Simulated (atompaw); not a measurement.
PBE PAW (atompaw) dataset for Th (Z = 90), scalar-relativistic all-electron reference.

* Element: Th
* Generator: atompaw 4.2.0.5
* Type: PAW
* Functional: PBE
* Relativity: scalar-relativistic
* Frozen core: [Xe] 4f14 5d10
* Valence charge: 12
* Reference configuration: 5f0 6s2 6p6 6d2 7s1 7p1
* Partial waves: 6s (bound): rc 2.85 bohr; 7s (bound): rc 2.70 bohr; 6p (bound): rc 2.05 bohr; 7p (bound): rc 3.00 bohr; 6d (bound): rc 3.00 bohr; 6d channel at 0.95 Ry: rc 3.00 bohr; 5f (bound, empty): rc 3.00 bohr; 5f channel at 0.85 Ry: rc 1.45 bohr
* Local potential: troulliermartins scheme with l = 4 at -0.5 Ry, radius 2.45 bohr
* Core correction: smooth core density matched at 1.65 bohr
* Augmentation charge: sinc compensation charge, radius 2.75 bohr; PAW radius 3.00 bohr; waves and projectors: custom polynom vanderbiltortho

* Cutoffs needed: 15 Ry and 25 Ry (the cutoffs (Ry, on a coarse ladder) from which the occupation-weighted sum of valence levels, in a spherical-Bessel basis at the reference potential, stays within 10 and 1 mRy of its value at 400 Ry)
* Ghost test: no extra level below or beside the all-electron valence levels (s, p, d, f tested) (spherical-Bessel basis up to 400 Ry, 20 bohr box)
* Lowest eigenvalue of the overlap operator: 0.29 (s channel)
* Overlap eigenvalues printed by atompaw (projector basis): 0.042, 0.456, 0.793, 2.03, 70, 120, 160, 335
* Share of each valence orbital outside the PAW sphere: 6s 1 %, 7s 77 %, 6p 5 %, 7p 94 %, 6d 44 %, 5f 5 %

The atompaw run behind this took 21 s on one thread (processor not recorded).
